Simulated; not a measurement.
A set of 12 reactions (ligand exchange), with CCSD(T)/CBS values in kJ/mol:

```csv
reaction,ΔE
`O[CH2][Ga]([F])[Cl]` + `CC(C)(C)O` → `CC(C)(C)[O][Ga]([F])[Cl]` + CH₃OH,-70.7
`[SiH3]BCBr` + `[OH][Zn][O][SiH3]` → `[SiH3][O][Zn][O][SiH3]` + `BCBr`,-116.7
`CNB(C)N` + H–F → `CB(N)F` + CH₃NH₂,-45.0
`[OH][GeH]([F])[S][SiH3]` + `CNB[SiH3]` → `CN([SiH3])B[SiH3]` + `[OH][GeH]([F])[SH]`,34.0
`C[O][MgH]` + NH₃ → `[NH2][MgH]` + CH₃OH,66.7
`BB[SiH2]F` + `C=C[SiH2]O` → `C=C[SiH2]O[SiH2]F` + `BB`,-138.1
`[BH2][InH][CH2]F` + `OCCO` → `BOCCO` + `F[CH2][InH2]`,-146.2
`C[O][Al]([F])[Br]` + HCl → `[F][Al]([Cl])[Br]` + CH₃OH,-22.8
`B[AsH]CO` + `C=C(O)[SiH3]` → `BOC(=C)[SiH3]` + `OC[AsH2]`,-114.8
`[SiH3]SC[SiH2]Cl` + `CN[SiH2]F` → `CN([SiH2]F)[SiH2]Cl` + `CS[SiH3]`,-69.1
`N[SiH](O)[SbH2]` + CH₃OH → `CO[SiH](N)O` + `[SbH3]`,-88.0
`[CH3][GaH][GeH2][F]` + `O[SiH3]` → `[F][GeH2][O][SiH3]` + `[CH3][GaH2]`,-18.2
```

Program: an electronic-structure code. Geometries: PBE0-D4/def2-TZVP. ΔE: electronic, gas phase. CCSD(T)/CBS is the MP2 limit (def2-TZVPP, def2-QZVPP) plus CCSD(T) − MP2 in def2-TZVPP, frozen cores. This one scheme is used for every species. Functionals use def2-TZVPP. B3LYP here is the variant with VWN-RPA as its local correlation; programs differ in this. Elements past krypton have def2 core potentials. For As, Br, Ga, Ge, In, Mg, Sb outer-core shells are correlated without core-valence functions, which leaves a few kJ/mol of doubt a bond. Scalar relativity is left out up to krypton. One conformer a species, not always the lowest. Close contacts that the SMILES don't draw, and that count in the energies: Br···B 2.29 Å in `[SiH3]BCBr`; Br···B 2.32 Å in `BCBr`.

(1) Give the mean, mean absolute and largest difference (level minus CCSD(T)/CBS, kJ/mol) for: PBE0-D4, B3LYP-D4, ωB97M-V, r2SCAN, PBE0, B3LYP, HF/def2-TZVPP, SCS-MP2/def2-TZVPP, CCSD(T)/def2-TZVPP, HF/def2-QZVPP, MP2/def2-QZVPP, SCS-MP2/def2-QZVPP, HF/CBS(def2), MP2/CBS(def2). (Estimate.)

The largest T1 diagnostic in the set is 0.016, for `[OH][Zn][O][SiH3]` (customary mark 0.02).

CCSD(T)/CBS is a level of theory with its own doubt, and the functionals carry their triple-zeta basis error, so these figures describe this set and don't rank the functionals.

Answers

(1) Computed: 
```
             level   mean  mean absolute  largest
           PBE0-D4    5.7            7.3     18.0
          B3LYP-D4   -1.1            3.7     -9.1
           ωB97M-V   -2.0            3.6     -7.6
            r2SCAN    0.9            4.3    -11.8
              PBE0    5.6            8.5     20.0
             B3LYP   -1.3            6.1    -17.8
     HF/def2-TZVPP  -15.2           15.6    -38.5
SCS-MP2/def2-TZVPP   -6.2            7.0    -12.4
CCSD(T)/def2-TZVPP   -2.9            3.8     -8.8
     HF/def2-QZVPP  -16.1           16.7    -40.6
    MP2/def2-QZVPP   -1.8            3.1     -8.0
SCS-MP2/def2-QZVPP   -5.0            5.6    -11.9
      HF/CBS(def2)  -16.3           16.9    -40.9
     MP2/CBS(def2)   -0.2            3.0     -7.1
```

Wall times of runs on species here (2 to 17 atoms): PBE0-D4/def2-TZVPP single point (45 runs), 0.15 to 10 s each on 2 to 4 threads, plus one NVIDIA H100 GPU for 4 of the runs; B97M-V/def2-TZVPP single point (35 runs), 0.45 to 75 s each on 2 to 4 threads, plus one NVIDIA H100 GPU for 3 of the runs; wB97M-V/def2-TZVPP single point (45 runs), 0.55 to 23 s each on 2 to 4 threads, plus one NVIDIA H100 GPU for 4 of the runs; CCSD(T)/def2-QZVPP single point (9 runs), 0.75 s to 3.9 min each on 2 to 3 threads, plus one NVIDIA H100 GPU for 3 of the runs; PBE0-D4/def2-TZVP relaxation (45 runs), 0.65 s to 3.9 min each on 2 to 4 threads, plus one NVIDIA H100 GPU for 5 of the runs; PBE0-D4/def2-TZVP vibrational analysis (33 runs), 1.2 s to 4.5 min each on 2 to 4 threads, plus one NVIDIA H100 GPU for 2 of the runs. They ran on various AMD EPYC, Arm Neoverse and Intel Xeon processors (where recorded). Some hosts and some GPUs were shared, so the times are rough. The program was a development build.
